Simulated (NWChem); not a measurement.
System: GaNH$_{3}$F$_{3}$; SMILES of its parts N.[F][Ga]([F])[F]

```xyz
8

Ga     0.0000     0.0000     0.1963
F      1.2222     1.2222     0.5017
F      0.4474    -1.6696     0.5017
F     -1.6696     0.4474     0.5017
N      0.0000     0.0000    -1.8571
H     -0.9256     0.2480    -2.2106
H      0.2480    -0.9256    -2.2106
H      0.6776     0.6776    -2.2106
```
Atoms are numbered in this order, from 1.

Computed with NWChem. All runs use the structure optimised with PBE0/def2-SVP. B3LYP is NWChem's, with the RPA form of VWN correlation.

**Question.** What does the run give for B3LYP/def2-TZVPP? Quantities: highest occupied level (eV); orbital gap (eV); dipole (D).

**Answer.** 
```json
{
  "highest occupied level (eV)": "-10.05",
  "orbital gap (eV)": "8.88",
  "dipole (D)": "6.44"
}
```
